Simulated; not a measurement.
A set of 12 reactions (ligand exchange), with CCSD(T)/CBS values in kJ/mol:

```csv
reaction,ΔE
`[CH3][Ga]([CH3])[SeH]` + `C[C](=N)[GeH3]` → `C/[C]([GeH3])=[N]\[Ga]([CH3])[CH3]` + H₂Se,87.1
`BS[SiH](C)Cl` + `N=C=O` → `C[SiH](Cl)N=C=O` + `BS`,-43.4
`N[SiH2]N[SiH](N)Cl` + HI → `N[SiH2]I` + `N[SiH](N)Cl`,-23.9
`[SiH3][SiH2][GeH2][GeH2][GeH2][SiH3]` + CH₃OH → `CO[SiH2][SiH3]` + `[SiH3][GeH2][GeH2][GeH3]`,-44.7
`O=C=N[SiH2]O` + `FBS` → `O[SiH2]SBF` + `N=C=O`,40.0
`[F][AlH][PH2]` + `C=C(O)[SiH3]` → `C=C([SiH3])[O][AlH][F]` + PH₃,-89.1
`[SiH3]C[SiH2]C=S` + NH₃ → `N[SiH2]C=S` + `C[SiH3]`,-41.0
`O[B](Cl)[GaH2]` + `BS` → `BSB(O)Cl` + `[GaH3]`,-44.1
`O[SiH2]/C=[CH]\[GeH2][OH]` + HI → `O[SiH2]I` + `C=[CH][GeH2][OH]`,-89.7
`F[SiH2]OBS` + `C#CNC` → `C#CN(C)[SiH2]F` + `OBS`,35.8
`[OH][Y]([F])[Cl]` + H–F → `[F][Y]([F])[Cl]` + H₂O,-48.5
`[OH][Al]([F])[SiH3]` + NH₃ → `[NH2][Al]([OH])[F]` + SiH₄,-75.3
```

Gas-phase electronic energies from the program, PBE0-D4/def2-TZVP geometries. CCSD(T)/CBS adds triple-zeta CCSD(T) − MP2 to the extrapolated MP2 energy (def2 sets, frozen cores). This one scheme is used for every species. Double bonds are as drawn, so ΔE can hold a change between cis and trans. DFT in def2-TZVPP. B3LYP here is the variant with VWN-RPA as its local correlation; programs differ in this. def2 core potentials past Kr. For Ga, Ge, I, Se, Y outer-core shells are correlated without core-valence functions, which leaves a few kJ/mol of doubt a bond. Scalar relativity is left out up to krypton. One conformer a species, not always the lowest.

Q: Give the mean, mean absolute and largest difference (level minus CCSD(T)/CBS, kJ/mol) for: PBE-D4, r2SCAN-D4, PBE0-D4, B3LYP-D4, ωB97X-V, ωB97M-V, r2SCAN, PBE0, MP2/def2-TZVPP, SCS-MP2/def2-TZVPP, CCSD/def2-TZVPP, HF/def2-QZVPP, MP2/def2-QZVPP, HF/CBS(def2). (An estimate is asked.)

A: the program gave:
| level | mean | mean absolute | largest |
| --- | --- | --- | --- |
| PBE-D4 | 3.3 | 8.3 | 20.9 |
| r2SCAN-D4 | -1.2 | 2.7 | -6.0 |
| PBE0-D4 | 2.6 | 5.4 | 14.5 |
| B3LYP-D4 | -0.9 | 4.0 | -6.8 |
| ωB97X-V | -0.9 | 2.8 | -6.9 |
| ωB97M-V | -0.9 | 2.7 | -6.1 |
| r2SCAN | -1.7 | 3.4 | -6.3 |
| PBE0 | 0.9 | 5.3 | 14.4 |
| MP2/def2-TZVPP | -1.9 | 4.1 | -9.0 |
| SCS-MP2/def2-TZVPP | -2.9 | 5.8 | -12.5 |
| CCSD/def2-TZVPP | -0.1 | 4.6 | 8.5 |
| HF/def2-QZVPP | -8.8 | 17.3 | -44.8 |
| MP2/def2-QZVPP | -2.7 | 3.5 | -9.0 |
| HF/CBS(def2) | -8.9 | 17.5 | -45.3 |

The largest T1 diagnostic in the set is 0.018, for `N=C=O` (customary mark 0.02).

CCSD(T)/CBS is a level of theory with its own doubt, and the functionals carry their triple-zeta basis error, so these figures describe this set and don't rank the functionals.

Wall-clock times of runs on species here (2 to 20 atoms): PBE-D4/def2-TZVPP single point (44 runs), 0.2 to 12 s each on 2 to 6 threads, plus one NVIDIA H100 GPU for 5 of the runs; wB97X-V/def2-TZVPP single point (44 runs), 0.4 to 20 s each on 2 to 6 threads, plus one NVIDIA H100 GPU for 5 of the runs; CCSD(T)/def2-QZVPP single point (12 runs), 0.75 s to 3.1 min each on 2 threads; PBE0-D4/def2-TZVP vibrational analysis (34 runs), 0.8 s to 4.1 min each on 2 to 4 threads, plus one NVIDIA H100 GPU for one of the runs. They ran on various AMD EPYC, Arm Neoverse and Intel Xeon processors (where recorded). Some hosts and some GPUs were shared with other jobs. The program was a development build.
